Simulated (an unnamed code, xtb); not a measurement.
PBE-D3(BJ) against CCSD(T) for OH3, multiplicity 2. Each level is taken at its own relaxed geometries (xtb for GFN1-xTB; the unnamed code for the rest; where no basis is named, def2-TZVP; correlated levels with the program's default frozen cores; DFT functionals carry a dispersion term only where D3 is named).

The structure compared is the lowest at CCSD(T) among those that both levels reach and that pass the checks made (modes over 15 cm⁻¹, clear bonding, no singlet with degenerate open orbitals and, where defined, T1 under 0.022 for singlets or 0.03 for open shells and <S²> within 0.1 of the pure value). Its geometry at CCSD(T):

```xyz
4

O      0.0000     0.0000    -0.2840
H      0.9670     0.0000     0.0946
H     -0.4835     0.8375     0.0947
H     -0.4835    -0.8375     0.0947
```
Charge 0, spin multiplicity 2.

```json
[
 {"quantity": "mean O–H bond (Å)", "GFN1-xTB": "1.005", "PBE-D3(BJ)": "(withheld)", "PBE0-D3(BJ)": "1.037", "MP2/6-31G*": "1.071", "MP2": "1.038", "CCSD(T)": "1.039"},
 {"quantity": "highest mode (cm⁻¹)", "GFN1-xTB": "3040", "PBE-D3(BJ)": "(withheld)", "PBE0-D3(BJ)": "2793", "MP2/6-31G*": "2678", "MP2": "2834", "CCSD(T)": "2800"},
 {"quantity": "harmonic zero-point energy (kcal/mol)", "GFN1-xTB": "16.85", "PBE-D3(BJ)": "(withheld)", "PBE0-D3(BJ)": "12.77", "MP2/6-31G*": "9.37", "MP2": "14.24", "CCSD(T)": "13.63"}
]
```

Question: Estimate the withheld PBE-D3(BJ) values from the levels shown.

Answer: 
- mean O–H bond (Å), PBE-D3(BJ): 1.056
- highest mode (cm⁻¹), PBE-D3(BJ): 2620
- harmonic zero-point energy (kcal/mol), PBE-D3(BJ): 11.62

PBE-D3(BJ) − CCSD(T): mean O–H bond (Å) +0.018; highest mode (cm⁻¹) -180; harmonic zero-point energy (kcal/mol) -2.01.

The ab initio and DFT runs are unrestricted. Only some starts were tried; other isomers or loose complexes may lie lower. Modes are matched by rank, not by symmetry. 

CCSD(T) is a level with limits of its own, so these are differences from it and not errors. Differences are taken before rounding.
Like structures have the same bonds, angles within 12° and torsions within 30°; open shells and d-metal species must also agree within 0.045 Å and 12 % in the top mode, and such a diatomic may not be both longer by over 0.015 Å and stiffer by over 3 % at one level, to screen out the grossest mismatches of electronic state.
GFN1-xTB: This xTB method has no spin polarisation; the multiplicity only sets the occupations.
Bonds are judged by distance (1.2 times the sum of covalent radii, 1.32 for bridging hydrogen, 1.5 where pieces are held stiffly; atoms across a flat four-ring of two O, N, S or halogen bridges, and doubly bridged s-block atoms, are not joined).
